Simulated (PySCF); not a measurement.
An unknown is described by computed data only.

Elements present: C, H and O. Monoisotopic mass: 100.0524 u.

| Property | Result |
| --- | --- |
| 13C NMR | chemical shifts (computed TMS as zero) by class: 171.4 (1 C), 163.1 (1 C), 125.2 (1 C), 28.1 (1 C), 16.1 (1 C) ppm [GIAO PBE0/pcSseg-1] |
| Dipole | 2.75 D [PBE0/pcSseg-1] |
| Rotational structure | rotational constants A, B, C: 5.996, 1.486, 1.283 GHz [GFN2-xTB] |
| NMR, other nuclei | isotropic shieldings of nuclei other than C and H, by class: -126 (1 O), 129 (1 O) ppm [GIAO PBE0/pcSseg-1] |
| 1H NMR | chemical shifts (computed TMS as zero) by class: 6.76 (1 H), 6.19 (1 H), 5.94 (1 H), 2.99 (2 H), 1.12 (3 H) ppm [GIAO PBE0/pcSseg-1] |

Electronic properties: PySCF, gas phase, density fitting. Levels stand in brackets. One conformer (not necessarily the lowest) at the GFN2-xTB geometry, without solvent, vibrations or thermal averaging. NMR classes are plain means over equivalent atoms (diastereotopic ones count apart unless rotation or inversion swaps them), as if these changed places fast.

Q: Which formula fits the mass and the elements?

A: C5H8O2 (calculated 100.0524). No other formula that holds each of these elements comes within 0.0003 u with a fitting electron parity and a possible valence count.

Q: What is the compound? Reason from the data.

A: Numbering: `[CH3:1][CH2:2]/[CH:3]=[CH:4]\[C:5](=[O:6])[OH:7]`. Its formula, C5H8O2, gives 2 degrees of unsaturation: 0 rings and 2 π bonds in the structure found. 5 carbons fall into 5 classes; from least to most shielded: carboxylic acid carbon [C5] (171.4 ppm), alkene CH carbon [C3] (163.1 ppm), alkene CH carbon [C4] (125.2 ppm), allylic carbon [C2] (28.1 ppm), methyl carbon [C1] (16.1 ppm). Hydrogen classes from least to most shielded: 1 H on an alkene CH carbon, C3 (6.76 ppm), 1 H on an acid hydroxyl oxygen, O7 (6.19 ppm), 1 H on an alkene CH carbon, C4 (5.94 ppm), 2 H on an allylic carbon, C2 (2.99 ppm, a mean of values up to 2.1 ppm apart in this geometry), 3 H on a methyl carbon, C1 (1.12 ppm). The other shieldings belong to: -126 ppm, acid carbonyl oxygen [O6]; 129 ppm, acid hydroxyl oxygen [O7]. The optimised geometry has point group C1 and is an asymmetric top. Structure: `CC/C=C\C(=O)O`. Computed isomers that give other values at the same levels: `C1OCC12COC2` (13C chemical shifts (computed TMS as zero) by class: 82.9 (4 C), 44.7 (1 C) ppm); `CCC(=C=O)OC` (rotational constant A: 3.065 GHz; this holds for the one conformer computed); `OCC=C=CCO` (13C chemical shifts (computed TMS as zero) by class: 214.5 (1 C), 102.4 (2 C), 65.4 (2 C) ppm). The assignments are read from this structure; whether some other isomer fits the data as well wasn't checked.

Shape of the structure used: `[CH3:1][CH2:2]/[CH:3]=[CH:4]\[C:5](=[O:6])[OH:7]`: C1–C2–C3–C4 115°, C3–C4–C5–O6 178°, H–O7–C5–C4 -179°.

Time and hardware: 4 timed runs behind this (inputs of 15 atoms) needed 14 to 38 s of wall time each, on one thread of Arm Neoverse V1 or Arm Neoverse V2 (where recorded). Some hosts were shared with other jobs, which can slow a run.
